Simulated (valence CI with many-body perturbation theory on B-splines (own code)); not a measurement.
# E1 transitions of Cf⁹⁰⁺

Calculated by relativistic CI+MBPT: six valence electrons over a frozen Dirac-Fock core [He], radial functions for each j: 9 s, 9 p, 8 d, 6 f, 3 g, 1 h, with the one-electron correlation potential Σ1, the two-electron term Σ2, the three-electron term Σ3, Breit, model QED; selected CI, second order for the rest, scaled by the run's own slope (own B-spline code, finite nucleus).

No measured spectrum was set against this ion. As an estimate, large intervals hold to a few tenths of a per cent, small ones and those within an open d or f shell to about a per cent. Among the levels kept, up to 1800 cm⁻¹ of a level comes from second order outside the variational space, and about a tenth of that is noise between levels of different J, which matters for small intervals.

Lines 151 to 200 of 219 in falling wavelength, among levels below 21468 eV, chosen from the strongest by gf and those to the six lowest levels. Wavelengths and rates use the calculated energies. Electric multipoles are in the length gauge with retardation, E1 and E2 with the static RPA response of the core. Weak lines are less certain than strong ones. Lines between different terms over intervals too small for the method are left out, as are lines whose strength nearly cancels. The highest levels of a list are the least certain.

Levels are named by their leading jj configuration (3d3/2^4 stands for four electrons in 3d with j = 3/2), which in mixed levels can hold well under half, so a name can repeat and another be missing. Letters in brackets count levels of one name in rising energy.

| λ vac (Å) | Upper | Lower | A (s⁻¹) | log gf | Branch % |
| --- | --- | --- | --- | --- | --- |
| 1.049 | (2s^2 2p1/2^2 2p3/2 3d5/2) J=2 | (2s^2 2p1/2 2p3/2^3) J=1 | 3.50e+08 | -6.54 | 0.0 |
| 1.048 | (2s^2 2p1/2^2 2p3/2 3d5/2) J=3 | (2s^2 2p1/2 2p3/2^3) J=2 | 2.97e+09 | -5.47 | 0.0 |
| 1.046 | (2s^2 2p1/2^2 2p3/2 3d5/2) J=1 | (2s^2 2p1/2 2p3/2^3) J=2 | 2.39e+09 | -5.93 | 0.0 |
| 1.045 | (2s^2 2p1/2^2 2p3/2 3d5/2) J=1 | (2s^2 2p1/2 2p3/2^3) J=1 | 5.27e+09 | -5.59 | 0.0 |
| 0.8639 | (2s^2 2p1/2 2p3/2^2 3p1/2) J=1 [a] | (2s 2p1/2^2 2p3/2^3) J=1 | 3.30e+11 | -3.96 | 5.7 |
| 0.8635 | (2s^2 2p1/2 2p3/2^2 3p1/2) J=2 [a] | (2s 2p1/2^2 2p3/2^3) J=1 | 1.28e+10 | -5.14 | 0.2 |
| 0.8582 | (2s^2 2p1/2 2p3/2^2 3p1/2) J=2 [b] | (2s 2p1/2^2 2p3/2^3) J=1 | 2.04e+12 | -2.95 | 14.2 |
| 0.8576 | (2s^2 2p1/2 2p3/2^2 3p1/2) J=1 [b] | (2s 2p1/2^2 2p3/2^3) J=1 | 1.29e+11 | -4.37 | 1.4 |
| 0.8562 | (2s^2 2p1/2 2p3/2^2 3p1/2) J=1 [a] | (2s 2p1/2^2 2p3/2^3) J=2 | 3.20e+08 | -6.98 | 0.0 |
| 0.8558 | (2s^2 2p1/2 2p3/2^2 3p1/2) J=2 [a] | (2s 2p1/2^2 2p3/2^3) J=2 | 1.91e+11 | -3.98 | 2.3 |
| 0.8551 | (2s^2 2p1/2 2p3/2^2 3p1/2) J=3 | (2s 2p1/2^2 2p3/2^3) J=2 | 2.01e+11 | -3.81 | 1.9 |
| 0.8526 | (2s^2 2p1/2 2p3/2^2 3p1/2) J=0 | (2s 2p1/2^2 2p3/2^3) J=1 | 3.78e+12 | -3.39 | 26.6 |
| 0.8505 | (2s^2 2p1/2 2p3/2^2 3p1/2) J=2 [b] | (2s 2p1/2^2 2p3/2^3) J=2 | 3.41e+12 | -2.73 | 23.7 |
| 0.8499 | (2s^2 2p1/2 2p3/2^2 3p1/2) J=1 [b] | (2s 2p1/2^2 2p3/2^3) J=2 | 1.57e+11 | -4.29 | 1.8 |
| 0.8393 | (2s 2p1/2^2 2p3/2^2 3s) J=2 [a] | (2s 2p1/2^2 2p3/2^3) J=1 | 9.89e+13 | -1.28 | 9.1 |
| 0.8347 | (2s 2p1/2^2 2p3/2^2 3s) J=3 | (2s 2p1/2^2 2p3/2^3) J=2 | 1.70e+14 | -0.91 | 73.8 |
| 0.8339 | (2s^2 2p1/2^2 2p3/2 3s) J=1 | (2s^2 2p1/2^2 2p3/2^2) J=0 | 3.39e+14 | -0.97 | 28.6 |
| 0.8325 | (2s 2p1/2^2 2p3/2^2 3s) J=1 [a] | (2s 2p1/2^2 2p3/2^3) J=1 | 9.16e+13 | -1.54 | 12.8 |
| 0.8320 | (2s 2p1/2^2 2p3/2^2 3s) J=2 [a] | (2s 2p1/2^2 2p3/2^3) J=2 | 9.11e+14 | -0.33 | 84.2 |
| 0.8319 | (2s 2p1/2^2 2p3/2^2 3s) J=1 [b] | (2s 2p1/2^2 2p3/2^3) J=1 | 8.48e+14 | -0.58 | 59.5 |
| 0.8311 | (2s 2p1/2^2 2p3/2^2 3s) J=2 [b] | (2s 2p1/2^2 2p3/2^3) J=1 | 1.49e+14 | -1.11 | 27.7 |
| 0.8308 | (2s^2 2p1/2 2p3/2^2 3s) J=2 [a] | (2s^2 2p1/2 2p3/2^3) J=2 | 3.71e+13 | -1.72 | 14.4 |
| 0.8299 | (2s^2 2p1/2 2p3/2^2 3s) J=2 [a] | (2s^2 2p1/2 2p3/2^3) J=1 | 1.39e+14 | -1.14 | 54.1 |
| 0.8298 | (2s^2 2p1/2 2p3/2^2 3s) J=1 [a] | (2s^2 2p1/2 2p3/2^3) J=2 | 1.72e+14 | -1.27 | 14.3 |
| 0.8297 | (2s^2 2p1/2 2p3/2^2 3s) J=3 | (2s^2 2p1/2 2p3/2^3) J=2 | 1.71e+14 | -0.91 | 50.7 |
| 0.8293 | (2s^2 2p1/2^2 2p3/2 3s) J=2 | (2s^2 2p1/2^2 2p3/2^2) J=2 | 5.09e+14 | -0.58 | 100.0 |
| 0.8291 | (2s 2p1/2^2 2p3/2^2 3s) J=0 | (2s 2p1/2^2 2p3/2^3) J=1 | 4.96e+14 | -1.29 | 72.4 |
| 0.8289 | (2s^2 2p1/2 2p3/2^2 3s) J=1 [a] | (2s^2 2p1/2 2p3/2^3) J=1 | 8.55e+14 | -0.58 | 71.3 |
| 0.8288 | (2s^2 2p1/2 2p3/2^2 3s) J=2 [b] | (2s^2 2p1/2 2p3/2^3) J=2 | 9.06e+14 | -0.33 | 81.2 |
| 0.8286 | (2s^2 2p1/2^2 2p3/2 3s) J=1 | (2s^2 2p1/2^2 2p3/2^2) J=2 | 8.44e+14 | -0.58 | 71.3 |
| 0.8280 | (2s^2 2p1/2 2p3/2^2 3s) J=2 [b] | (2s^2 2p1/2 2p3/2^3) J=1 | 1.20e+14 | -1.21 | 10.7 |
| 0.8253 | (2s 2p1/2^2 2p3/2^2 3s) J=1 [a] | (2s 2p1/2^2 2p3/2^3) J=2 | 4.24e+14 | -0.89 | 59.2 |
| 0.8247 | (2s 2p1/2^2 2p3/2^2 3s) J=1 [b] | (2s 2p1/2^2 2p3/2^3) J=2 | 1.88e+14 | -1.24 | 13.2 |
| 0.8244 | (2s^2 2p1/2 2p3/2^2 3s) J=1 [b] | (2s^2 2p1/2 2p3/2^3) J=2 | 4.28e+14 | -0.88 | 62.7 |
| 0.8240 | (2s 2p1/2^2 2p3/2^2 3s) J=2 [b] | (2s 2p1/2^2 2p3/2^3) J=2 | 2.36e+13 | -1.92 | 4.4 |
| 0.8238 | (2s^2 2p1/2 2p3/2^2 3s) J=0 | (2s^2 2p1/2 2p3/2^3) J=1 | 5.17e+14 | -1.28 | 99.8 |
| 0.8236 | (2s^2 2p1/2 2p3/2^2 3s) J=1 [b] | (2s^2 2p1/2 2p3/2^3) J=1 | 8.52e+13 | -1.58 | 12.5 |
| 0.7903 | (2s 2p1/2^2 2p3/2^2 3p1/2) J=3 | (2s^2 2p1/2 2p3/2^3) J=2 | 9.33e+10 | -4.21 | 0.0 |
| 0.7902 | (2s 2p1/2^2 2p3/2^2 3p1/2) J=2 [a] | (2s^2 2p1/2 2p3/2^3) J=2 | 1.65e+11 | -4.11 | 0.0 |
| 0.7894 | (2s 2p1/2^2 2p3/2^2 3p1/2) J=2 [a] | (2s^2 2p1/2 2p3/2^3) J=1 | 4.84e+11 | -3.65 | 0.1 |
| 0.7823 | (2s 2p1/2^2 2p3/2^2 3p1/2) J=1 [a] | (2s^2 2p1/2 2p3/2^3) J=2 | 1.40e+11 | -4.42 | 0.0 |
| 0.7822 | (2s 2p1/2^2 2p3/2^2 3p1/2) J=1 [b] | (2s^2 2p1/2 2p3/2^3) J=2 | 5.82e+10 | -4.80 | 0.0 |
| 0.7821 | (2s 2p1/2^2 2p3/2^2 3p1/2) J=2 [b] | (2s^2 2p1/2 2p3/2^3) J=2 | 7.94e+11 | -3.44 | 0.1 |
| 0.7815 | (2s 2p1/2^2 2p3/2^2 3p1/2) J=1 [a] | (2s^2 2p1/2 2p3/2^3) J=1 | 6.27e+10 | -4.76 | 0.0 |
| 0.7814 | (2s 2p1/2^2 2p3/2^2 3p1/2) J=1 [b] | (2s^2 2p1/2 2p3/2^3) J=1 | 2.52e+11 | -4.16 | 0.0 |
| 0.7814 | (2s 2p1/2^2 2p3/2^2 3p1/2) J=2 [b] | (2s^2 2p1/2 2p3/2^3) J=1 | 3.09e+11 | -3.85 | 0.0 |
| 0.7813 | (2s 2p1/2^2 2p3/2^2 3p1/2) J=0 | (2s^2 2p1/2 2p3/2^3) J=1 | 1.71e+12 | -3.81 | 0.8 |
| 0.7379 | (2s^2 2p1/2^2 2p3/2 3d3/2) J=1 | (2s^2 2p1/2^2 2p3/2^2) J=0 | 4.84e+14 | -0.93 | 35.5 |
| 0.7345 | (2s^2 2p1/2^2 2p3/2 3d3/2) J=2 | (2s^2 2p1/2^2 2p3/2^2) J=2 | 5.46e+14 | -0.66 | 96.5 |
| 0.7341 | (2s^2 2p1/2^2 2p3/2 3d3/2) J=3 | (2s^2 2p1/2^2 2p3/2^2) J=2 | 2.04e+14 | -0.94 | 91.0 |

The run behind this needed 3.9 min of wall time on one thread of Intel Xeon at 2.3 GHz. The host was shared with other jobs, which can slow a run.
